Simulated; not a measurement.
Reaction (redistribution): `F[SiH2][NH][AlH2]` + `[SiH3][AlH][S][SiH3]` → `[AlH2][S][AlH][SiH3]` + `F[SiH2]N[SiH3]`

Gas-phase electronic energies from the program, PBE0-D4/def2-TZVP geometries. CBS: MP2 limit from def2 TZ/QZ plus the TZ coupled-cluster correction, frozen cores. This one scheme is used for every species. Functionals use def2-TZVPP. B3LYP here is the variant with VWN-RPA as its local correlation; programs differ in this. HSE06 is defined as in plane-wave codes. Each species was taken in one conformer, which may not be the lowest. Close contacts that the SMILES don't draw, and that count in the energies: H···Al 2.01 Å in `[AlH2][S][AlH][SiH3]`.

```json
{"level": "r2SCAN-D4", "ΔE (kcal/mol)": "-4.2"}
{"level": "HSE06-D4", "ΔE (kcal/mol)": "-4.5"}
{"level": "B2PLYP", "ΔE (kcal/mol)": "-1.9"}
{"level": "PBE-QIDH", "ΔE (kcal/mol)": "-4.4"}
{"level": "r2SCAN", "ΔE (kcal/mol)": "-4.2"}
{"level": "B3LYP", "ΔE (kcal/mol)": "-1.3"}
{"level": "CCSD/def2-TZVPP", "ΔE (kcal/mol)": "-2.5"}
{"level": "HF/def2-QZVPP", "ΔE (kcal/mol)": "-0.4"}
```

(1) What does CCSD(T)/CBS give? (An estimate is asked.)

Largest T1 diagnostic among the species: 0.013.

Answers

(1) Computed: -3.4 kcal/mol. The listed levels differ from it by -0.8, -1.1, 1.5, -1.0, -0.8, 2.1, 0.9, 3.0 kcal/mol.

At CCSD(T), def2-SVP lies +2.0 kcal/mol from the extrapolated value and def2-TZVPP +0.4 kcal/mol. From BLYP to BHLYP (50 % exact exchange), in def2-TZVPP and without D4, ΔE moves by −1.6 kcal/mol. In def2-TZVPP, CCSD(T) changes the Hartree–Fock value by −2.5 kcal/mol (the triples alone add −0.5 kcal/mol) and MP2 changes it by −2.6 kcal/mol.

CCSD(T)/CBS has its own doubt, a few kJ/mol and more with outer-core shells, so smaller differences from it don't rank the levels.

Wall-clock times of runs on species here (9 to 11 atoms): CCSD(T)/def2-SVP single point (4 runs), 2.2 to 4.5 s each on 2 to 4 threads; PBE0-D4/def2-TZVP vibrational analysis (4 runs), 46 s to 4.4 min each on 2 to 4 threads, plus one NVIDIA H100 GPU for one of the runs. They ran on various AMD EPYC and Arm Neoverse processors. The hosts and some GPUs were shared, so the times are rough. The program was a development build.
